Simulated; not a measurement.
Program: an electronic-structure code. Geometries: PBE0-D4/def2-TZVP. ΔE: electronic, gas phase. CBS: MP2 limit from def2 TZ/QZ plus the TZ coupled-cluster correction, frozen cores. This one scheme is used for every species. DFT in def2-TZVPP. Each species was taken in one conformer, which may not be the lowest.

`B[Si](C)(F)[SiH3]` + H₂S → `C[Si](F)([SiH3])S` + BH₃  (cleavage of the Si–B bond)

`B[Si](C)(F)[SiH3]`:

Cartesian coordinates in Å:
```
B 0.340 -1.578 -1.305
Si 0.257 0.252 -0.526
C 1.606 0.638 0.710
F 0.280 1.414 -1.649
Si -1.851 0.348 0.541
H 0.194 -1.809 -2.468
H 0.444 -2.514 -0.564
H 1.604 -0.106 1.511
H 2.589 0.623 0.233
H 1.456 1.624 1.153
H -1.867 -0.600 1.689
H -2.959 -0.014 -0.383
H -2.092 1.723 1.059
```

H₂S:

Cartesian coordinates in Å:
```
S -0.359 0.203 0.462
H 0.968 0.127 0.281
H -0.609 -0.330 -0.743
```

`C[Si](F)([SiH3])S`:

```xyz
12

C    -1.493    0.336   -1.110
Si   -0.324   -0.543    0.033
F    -0.125   -2.044   -0.507
Si    1.802    0.417    0.227
S    -1.263   -0.570    1.948
H    -1.109    0.316   -2.133
H    -2.473   -0.148   -1.102
H    -1.618    1.378   -0.808
H     1.657    1.856    0.576
H     2.554   -0.267    1.315
H     2.575    0.303   -1.040
H    -0.183   -1.034    2.599
```

BH₃:

Cartesian coordinates in Å:
```
B 0.000 0.000 0.000
H -1.017 -0.572 0.252
H 1.025 -0.608 -0.068
H -0.008 1.179 -0.184
```

```json
{"level": "r2SCAN-D4", "ΔE (eV)": "-0.90"}
{"level": "ωB97M-V", "ΔE (eV)": "-0.95"}
{"level": "r2SCAN", "ΔE (eV)": "-0.89"}
{"level": "CCSD(T)/def2-TZVPP", "ΔE (eV)": "-0.90"}
{"level": "HF/def2-QZVPP", "ΔE (eV)": "-0.98"}
{"level": "MP2/def2-QZVPP", "ΔE (eV)": "-1.05"}
{"level": "SCS-MP2/def2-QZVPP", "ΔE (eV)": "-1.01"}
{"level": "MP2/CBS(def2)", "ΔE (eV)": "-1.06"}
```

Question: What does CCSD(T)/CBS give? (Best estimate.)

Answer: Computed: -0.93 eV. The listed levels differ from it by 0.03, -0.02, 0.04, 0.03, -0.05, -0.12, -0.08, -0.13 eV.

Largest T1 diagnostic among the species: 0.013.

From PBE to PBE0 (25 % exact exchange), in def2-TZVPP and without D4, ΔE moves by −0.06 eV. The D4 term adds −0.05 eV with B3LYP and −0.03 eV with PBE0; it sums over pairs of atoms, weighted by their polarisabilities, and B3LYP, whose exchange is more repulsive, gets the larger term.

B3LYP here is the variant with VWN-RPA as its local correlation; programs differ in this.

CCSD(T)/CBS has its own doubt, a few kJ/mol and more with outer-core shells, so smaller differences from it don't rank the levels.

Wall times of runs on species here (3 to 13 atoms): B97M-V/def2-TZVPP single point (2 runs), 0.55 to 1.1 s each on 2 threads; PBE0-D4/def2-TZVP vibrational analysis (2 runs), 2.9 to 3.5 s each on 2 threads; r2SCAN-D4/def2-TZVPP single point (4 runs), 0.45 to 5.5 s each on 2 to 4 threads; wB97M-V/def2-TZVPP single point (4 runs), 0.7 to 14 s each on 2 to 4 threads; PBE0-D4/def2-TZVP relaxation (4 runs), 0.6 to 48 s each on 2 to 4 threads; CCSD(T)/def2-TZVPP single point (4 runs), 0.3 s to 3.9 min each on 2 to 4 threads. The processor was Arm Neoverse V2 (where recorded). Some hosts were shared with other jobs. The program was a development build.
